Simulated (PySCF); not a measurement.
Compound: 4-methylbenzylamine, C8H11N.
Bonds: C1–C2, C2–C3 (aromatic), C3–C4 (aromatic), C4–C5 (aromatic), C5–C6, C6–N7, C5–C8 (aromatic), C8–C9 (aromatic), C2–C9 (aromatic). Hydrogens: H10, H11, H12 on C1; H13 on C3; H14 on C4; H15, H16 on C6; H17, H18 on N7; H19 on C8; H20 on C9.

Computed geometry: GFN2-xTB, gas phase.

Problem. List the bond lengths, angles and torsions at this level.

Solution. 
```json
{"bond": "C1–C2", "length (bohr)": "2.832"}
{"bond": "C2–C3, C2–C9", "length (bohr)": "2.625"}
{"bond": "C3–C4, C8–C9", "length (bohr)": "2.613"}
{"bond": "C4–C5, C5–C8", "length (bohr)": "2.625"}
{"bond": "C5–C6", "length (bohr)": "2.852"}
{"bond": "C6–N7", "length (bohr)": "2.760"}
{"bond": "C1–H10, C1–H11, C1–H12", "length (bohr)": "2.057"}
{"bond": "C3–H13, C9–H20", "length (bohr)": "2.043"}
{"bond": "C4–H14, C8–H19", "length (bohr)": "2.044"}
{"bond": "C6–H15, C6–H16", "length (bohr)": "2.066"}
{"bond": "N7–H17, N7–H18", "length (bohr)": "1.919"}
```

Bonds in one row agree within 0.02 bohr and their mean is given. A selection of angles:
```json
{"angle": "C1–C2–C3", "degrees": "120.8"}
{"angle": "C3–C2–C9", "degrees": "118.3"}
{"angle": "C2–C3–C4", "degrees": "120.8"}
{"angle": "C3–C4–C5", "degrees": "120.8"}
{"angle": "C4–C5–C6", "degrees": "120.7"}
{"angle": "C4–C5–C8", "degrees": "118.4"}
{"angle": "C5–C6–N7", "degrees": "113.0"}
{"angle": "H17–N7–C6", "degrees": "109.7"}
{"angle": "H18–N7–C6", "degrees": "109.7"}
```

Torsions: C4–C5–C6–N7 -88° (synclinal).

The 6-membered ring C2–C3–C4–C5–C8–C9 has internal angles of 118.3° to 120.9° (sum 720°, against 720° for a flat polygon); it is planar, 0.00 Å rms from its mean plane, widest ring torsion 1°. The 8 C–C bonds span 1.382 Å (C3–C4, aromatic) to 1.509 Å (C5–C6, drawn single), a spread of 0.127 Å. Of the pairs four or more bonds apart, H11···H20 is among the closest relative to their van der Waals radii: 2.46 Å, 103 % of the sum of Bondi's values. N7 (primary amine nitrogen) is pyramidal (angles 109.7°, 109.7° and 107.2°, sum 326.6°, 0.39 Å off the plane of its three neighbours).

Point group: Cs (tolerance 0.08 Å). No GFN2-xTB frequencies stand behind this structure, so it isn't proved a minimum. The numbers are those of one conformer (C4–C5–C6–N7 -88°, C5–C6–N7–H -59° and 59°).

The PBE0/pcSseg-1 NMR shielding run behind this (20 atoms in its input) took 34 s of wall time on one thread (processor not recorded).
